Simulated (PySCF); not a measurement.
Spin-rotation constants: `[H][Al]([H])([H])<-[As](C)(C)C`, C3H12AlAs

Geometry (Å), atoms numbered from 1 in this order:
```xyz
17

Al    0.019    0.028   -2.702
As    0.009   -0.015   -0.102
C     0.702    1.567    0.832
C    -1.725   -0.185    0.803
C     1.008   -1.415    0.849
H     0.637    1.443    1.913
H     0.128    2.445    0.536
H     1.743    1.731    0.552
H    -2.376    0.636    0.500
H    -2.199   -1.122    0.510
H    -1.605   -0.167    1.886
H     0.639   -2.395    0.549
H     2.064   -1.350    0.585
H     0.899   -1.305    1.928
H     1.584    0.038   -2.877
H    -0.766    1.387   -2.851
H    -0.760   -1.323   -2.912
```

The calculation used GIAO BLYP/def2-SVP magnetisability, rotational g tensor and spin-rotation constants, non-relativistic, gas phase (PySCF). Geometry: GFN2-xTB.

The calculation is non-relativistic, which matters for the atoms heavier than Zn.

Question: Give the nuclear spin-rotation constants along the inertial axes (H = +C I·J) beside the isotropic shieldings.

Answer: Rotational constants 3.1690, 1.5639, 1.5630 GHz. A star marks the isotopologue with that one atom substituted, in its own axes.
| atom | isotope | Caa (kHz) | Cbb (kHz) | Ccc (kHz) | mean (kHz) | σ (ppm) |
| --- | --- | --- | --- | --- | --- | --- |
| Al1 | 27Al | 1.646 | 0.775 | 0.774 | 1.065 | 472.9 |
| As2 | 75As | 5.044 | 2.352 | 2.350 | 3.249 | 1408.2 |
| H6 | 1H | 0.064 | -0.185 | -0.185 | -0.102 | 30.9 |
| H7 | 1H | -0.350 | -0.077 | -0.077 | -0.168 | 30.5 |
| H8 | 1H | -0.355 | -0.075 | -0.075 | -0.169 | 30.5 |
| H9 | 1H | -0.348 | -0.077 | -0.077 | -0.168 | 30.5 |
| H10 | 1H | -0.357 | -0.075 | -0.075 | -0.169 | 30.5 |
| H11 | 1H | 0.063 | -0.185 | -0.185 | -0.102 | 30.9 |
| H12 | 1H | -0.354 | -0.076 | -0.076 | -0.169 | 30.5 |
| H13 | 1H | -0.357 | -0.075 | -0.075 | -0.169 | 30.5 |
| H14 | 1H | 0.060 | -0.184 | -0.184 | -0.102 | 30.9 |
| H15 | 1H | -0.212 | -0.046 | -0.046 | -0.101 | 27.8 |
| H16 | 1H | -0.212 | -0.046 | -0.046 | -0.101 | 27.8 |
| H17 | 1H | -0.212 | -0.046 | -0.046 | -0.101 | 27.8 |
| C3 | 13C* | 0.412 | 0.197 | 0.226 | 0.278 | 172.4 |

Where two moments of inertia are equal or nearly so, the constants along those axes are given as their average.
For the geometry as given, no vibrational averaging.

Time and hardware: the PySCF run behind this (17 atoms in its input) took 46 s on one thread of AMD EPYC 7R43, with a peak memory of 0.66 GiB. The host was shared with other jobs, which can slow a run.
